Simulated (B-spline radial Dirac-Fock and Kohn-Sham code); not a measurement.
## Photoemission from Fr at 2360 eV, detector at θ = 54.7°, φ = 0°

System: the free francium atom, [Rn] 7s1. The computed values come from an atomic code on a B-spline grid: Dirac-Hartree-Slater photoionisation with a Latter tail; cross sections with all multipoles, angular parameters from the dipole term and its interference with E2. Thresholds are tabulated edges, those marked * orbital energies of the model. For linearly polarised light dσ/dΩ = σ/(4π) [1 + β P₂(cos θ) + (δ + γ cos²θ) sin θ cos φ], with θ from the polarisation vector and φ the angle between the beam and the projection of the electron momentum on the plane normal to the polarisation. The dipole factor is 1 + βP₂ and the non-dipole term is the rest of the bracket. Open shells are filled statistically over j.

| subshell | threshold (eV) | σ (kb) | β | γ | δ | dipole factor | non-dipole term | dσ/dΩ (kb/sr) |
| --- | --- | --- | --- | --- | --- | --- | --- | --- |
| 4s | 1153.0 | 15.6 | 1.77 | 0.74 | 0.000 | 1.002 | +0.203 | 1.49 |
| 4p1/2 | 980.0 | 17.7 | 1.50 | 0.48 | 0.008 | 1.001 | +0.137 | 1.61 |
| 4p3/2 | 810.0 | 48.7 | 1.47 | 0.22 | 0.003 | 1.001 | +0.062 | 4.12 |
| 4d3/2 | 603.0 | 64.5 | 1.21 | -0.06 | 0.013 | 1.001 | -0.006 | 5.11 |
| 4d5/2 | 577.0 | 92.6 | 1.30 | -0.06 | 0.013 | 1.001 | -0.005 | 7.34 |
| 4f5/2 | 268.0 | 50.5 | 1.07 | 0.34 | 0.106 | 1.001 | +0.180 | 4.75 |
| 4f7/2 | 268.0 | 64.1 | 1.06 | 0.36 | 0.107 | 1.001 | +0.186 | 6.05 |
| 5s | 234.0 | 4.32 | 1.81 | 0.48 | -0.002 | 1.002 | +0.129 | 0.389 |
| 5p1/2 | 182.0 | 4.63 | 1.66 | 0.25 | -0.007 | 1.001 | +0.062 | 0.392 |
| 5p3/2 | 140.0 | 11.3 | 1.60 | 0.09 | -0.004 | 1.001 | +0.022 | 0.923 |
| 5d3/2 | 68.19* | 10.4 | 1.35 | -0.03 | 0.015 | 1.001 | +0.003 | 0.831 |
| 5d5/2 | 62.89* | 14.5 | 1.40 | -0.02 | 0.014 | 1.001 | +0.007 | 1.16 |
| 6s | 32.16* | 0.799 | 1.82 | 0.43 | -0.002 | 1.002 | +0.117 | 0.0711 |
| 6p1/2 | 18.81* | 0.687 | 1.68 | 0.21 | -0.008 | 1.001 | +0.052 | 0.0576 |
| 6p3/2 | 13.66* | 1.51 | 1.62 | 0.07 | -0.004 | 1.001 | +0.017 | 0.122 |
| 7s | 3.72* | 0.0259 | 1.82 | 0.43 | -0.002 | 1.002 | +0.115 | 0.00231 |
